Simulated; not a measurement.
**Question.** Name a neutral molecule of Al, C, N, O and H with HOMO–LUMO gap (ωB97M-V/def2-TZVPP) between 11.10 and 11.40 eV and HOMO energy (PBE0/def2-TZVPP) between -7.35 and -7.05 eV (PBE0-D4/def2-TZVP geometry).

**Answer.** `C[CH2][Al]([NH2])[OH]` (11.24 eV, -7.26 eV); `C[O][AlH][NH2]` (11.38 eV, -7.30 eV); `[CH3][Al]([NH2])[OH]` (11.25 eV, -7.27 eV); `C[O][Al]([NH2])[O]C` (11.10 eV, -7.12 eV). Other molecules can fit too; these were computed, each in one conformer that needn't be the lowest.

Wall times of runs on species here: PBE0-D4/def2-TZVP vibrational analysis (3 runs), 2.2 to 5.1 min each. They ran on 2 to 4 threads of Arm Neoverse V2 (where recorded). Some shared hosts; development build.
